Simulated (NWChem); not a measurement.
System: BNH$_{4}$F$_{2}$; SMILES of its parts FBF.N

The following NWChem deck was run.

```
start job
memory heap 200 mb stack 900 mb global 1100 mb
geometry units angstroms noautoz
  B      0.420026     0.250733     0.000000
  H      1.645263     0.190498     0.000000
  F     -0.145495     0.752158     1.150077
  F     -0.145495     0.752158    -1.150077
  N     -0.091261    -1.345111     0.000000
  H      0.243234    -1.835451    -0.829749
  H      0.243234    -1.835451     0.829749
  H     -1.113584    -1.366097     0.000000
end
basis spherical
  B library 6-31g*
  H library 6-31g*
  F library 6-31g*
  N library 6-31g*
end
dft
  xc hfexch
  iterations 150
end
tddft
  nroots 6
end
task tddft energy
```

Structure relaxed at the PBE0/def2-SVP level.

Vertical excitations in the gas phase.

Give the results of this calculation. (Hartree-Fock/6-31G* (spherical d), TDHF.) Quantities: lowest excitation, singlet (eV); oscillator strength of that lowest state; lowest state with f > 0.02, singlet (eV); oscillator strength of that bright state; lowest triplet (eV); orbital gap (eV).


| Quantity | Result |
|---|---|
| lowest excitation, singlet (eV) | 10.94 |
| oscillator strength of that lowest state | 0.100 |
| lowest state with f > 0.02, singlet (eV) | 10.94 |
| oscillator strength of that bright state | 0.100 |
| lowest triplet (eV) | 10.19 |
| orbital gap (eV) | 16.75 |
